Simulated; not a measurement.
Pulling on the N3–H4 bond in GeH3N (SMILES [NH2][GeH]) (multiplicity 1 held, fragments rigid). Energies count from the point at 1.008 Å.
Geometry at that point (charge 0, multiplicity 1):
```xyz
5

Ge    -0.142     0.240     0.312
H     -0.500     1.346    -0.797
N      0.516    -0.921    -0.939
H      0.559    -0.754    -1.932
H      0.885    -1.825    -0.685
```

R- and RO- levels are restricted; in cc, def2 and unpolarised 6-31G sets they are followed outwards from rest. Unrestricted levels (U-) break spin symmetry where that is lower. Active spaces are followed from a long bond inwards. Of the coupled-cluster curves, these end over 12 kcal/mol above U-CCSD(T), on another limit or by the restricted method's failure: R-CCSD/cc-pVDZ. Levels need not reach the same state.

Correlated levels freeze the cores. Filled d and f shells under p-block atoms count as core.

The values were computed with Gaussian orbitals. Each number belongs to the level named beside it.

Energies in kcal/mol.

```tsv
R (Å)	U-SCS-MP2/cc-pVDZ	R-CCSD/cc-pVDZ	CASSCF(2,2)/cc-pVDZ	FIC-MRCISD+Q on CASSCF(2,2)/cc-pVDZ
0.807	38.5	38.3	38.1	38.4
0.907	8.3	8.2	8.2	8.3
1.008	0.0	0.0	0.0	0.0
1.109	3.5	3.6	3.4	3.5
1.210	13.2	13.2	12.6	12.9
1.361	32.3	32.2	30.6	31.5
1.512	56.1	51.7	48.9	50.4
1.765	96.9	79.5	74.0	76.4
2.017	109.9	99.0	90.7	93.3
2.319	115.5	113.3	101.6	103.8
2.722	119.9	122.5	107.4	109.1
3.227	121.0	127.0	109.3	110.8
```

Doubts at one or more of the structures used: a spin-contaminated determinant (U-SCS-MP2/cc-pVDZ); a restricted determinant that unrestricted orbitals would lower (R-CCSD/cc-pVDZ); other coupled-cluster roots lie near (R-CCSD/cc-pVDZ); T1 above 0.05 (R-CCSD/cc-pVDZ).
